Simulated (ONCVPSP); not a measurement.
## Building the ONCV potential for Au (Z = 79) (PBE, fully relativistic).

ONCVPSP 4.0.1 input, shortened (lines: element, Z, core and valence counts, functional; n l f; lmax; l rc ep ncon nbas qcut; lloc lpopt rc5 dvloc0; l nproj debl; icmod fcfact rcfact), PBE, fully relativistic:

```
  Au 79.00   11    3        4      upf
    1    0    2.00
    2    0    2.00
    2    1    6.00
    3    0    2.00
    3    1    6.00
    3    2   10.00
    4    0    2.00
    4    1    6.00
    4    2   10.00
    4    3   14.00
    5    0    2.00
    5    1    6.00
    5    2   10.00
    6    0    1.00
    2
    0    1.90    0.00    5    9    3.80
    1    1.10    0.00    4    7    6.80
    2    1.30    0.00    4    7    7.60
    4    3    0.75    0.00
    0    1    1.70
    1    2    0.90
    2    2    1.00
    4    0.45    0.00
```

Open shells are filled in proportion to 2j + 1.

All-electron outer shells of the reference configuration (PBE, scalar-relativistic, ld1.x):

```tsv
shell	level (eV)	outermost node (bohr)	outermost maximum (bohr)
4f	-81.12	–	0.37
5p	-59.78	0.52	0.96
5d	-6.88	0.56	1.21
6s	-5.76	1.11	2.32
```

(1) Does the generator finish with these settings?

Results:

(1) No. ONCVPSP 4.0.1 stopped with "ERROR pspot: first pseudo wave function has node, program will stop": the optimised pseudo-wave of the first projector has a node, so the radial equation cannot be inverted for a potential. It happened in the s channel.

Run time: the ONCVPSP run behind this lasted 0.45 s of wall time on one thread (processor not recorded).
